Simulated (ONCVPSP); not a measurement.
**Pseudopotential generation for Sn: ONCV, PBE, scalar-relativistic.**

* Element: Sn
* Generator: ONCVPSP 4.0.1
* Type: optimised norm-conserving Vanderbilt (ONCV)
* Functional: PBE
* Relativity: scalar-relativistic
* Frozen core: [Kr] 4d10
* Valence charge: 4
* Reference configuration: 5s1.75 5p2.25
* Partial waves: 5s: rc 1.85 bohr, ncon 4, nbas 7, qcut 3.8 1/bohr, 3 projectors, debl 3.5 Ha; 5p: rc 2.55 bohr, ncon 4, nbas 9, qcut 2.6 1/bohr, 1 projector; d scattering state at 0.33 Ha: rc 1.85 bohr, ncon 5, nbas 8, qcut 4.4 1/bohr, local
* Local potential: the d channel
* Core correction: Teter function, fcfact 2, rcfact 1.4

All-electron outer shells of the reference configuration (PBE, scalar-relativistic, ld1.x):

| shell | level (eV) | outermost node (bohr) | outermost maximum (bohr) |
| --- | --- | --- | --- |
| 4p | -90.10 | 0.41 | 0.79 |
| 4d | -26.22 | 0.39 | 0.88 |
| 5s | -10.77 | 0.98 | 2.01 |
| 5p | -3.86 | 1.09 | 2.55 |

(1) Is a potential produced?

## Answers

(1) No. ONCVPSP 4.0.1 stopped with "ERROR pspot: first pseudo wave function has node, program will stop": the optimised pseudo-wave of the first projector has a node, so the radial equation cannot be inverted for a potential. It happened in the s channel.

The ONCVPSP run behind this lasted 0.49 s of wall time on one thread (processor not recorded).
